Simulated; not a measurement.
`CC(F)[SiH3]` + CH₃NH₂ → `CN[SiH3]` + `CCF`  (ligand exchange at the Si–C bond)

Gas-phase electronic energies from the program, PBE0-D4/def2-TZVP geometries. CCSD(T)/CBS adds triple-zeta CCSD(T) − MP2 to the extrapolated MP2 energy (def2 sets, frozen cores). DFT in def2-TZVPP. HSE06 is defined as in plane-wave codes.

```json
{"level": "HSE06-D4", "ΔE (kJ/mol)": "-66.1"}
{"level": "CAM-B3LYP-D4", "ΔE (kJ/mol)": "-72.5"}
{"level": "CCSD(T)/def2-SVP", "ΔE (kJ/mol)": "-68.5"}
{"level": "CCSD(T)/def2-TZVPP", "ΔE (kJ/mol)": "-70.0"}
```

Problem. What does CCSD(T)/CBS give? (Estimate.)

Solution. The program gave: -69.2 kJ/mol. The listed levels differ from it by 3.1, -3.3, 0.7, -0.8 kJ/mol.

Largest T1 diagnostic among the species: 0.011.

From r2SCAN to r2SCAN0 (25 % exact exchange), in def2-TZVPP and without D4, ΔE moves by −3.5 kJ/mol. Leaving LDA and LC-ωPBE aside and taking each functional with its dispersion term where it has one, the values, not all of them listed here, spread over 15.1 kJ/mol, from BHLYP-D4 to revPBE-D4. In def2-TZVPP, CCSD(T) changes the Hartree–Fock value by +13.5 kJ/mol (the triples alone add +2.0 kJ/mol) and MP2 changes it by +9.3 kJ/mol.

CCSD(T)/CBS has its own doubt, a few kJ/mol and more with outer-core shells, so smaller differences from it don't rank the levels.

Wall-clock times of runs on species here (7 to 11 atoms): revPBE-D4/def2-TZVPP single point (4 runs), 0.85 to 3.7 s each; BHLYP-D4/def2-TZVPP single point (4 runs), 1.2 to 4.6 s each; LC-wPBE/def2-TZVPP single point, 4 s; PBE0-D4/def2-TZVP vibrational analysis (4 runs), 25 s to 3.2 min each. They ran on 2 threads of Arm Neoverse V1 (where recorded). Some hosts were shared with other jobs. The program was a development build.
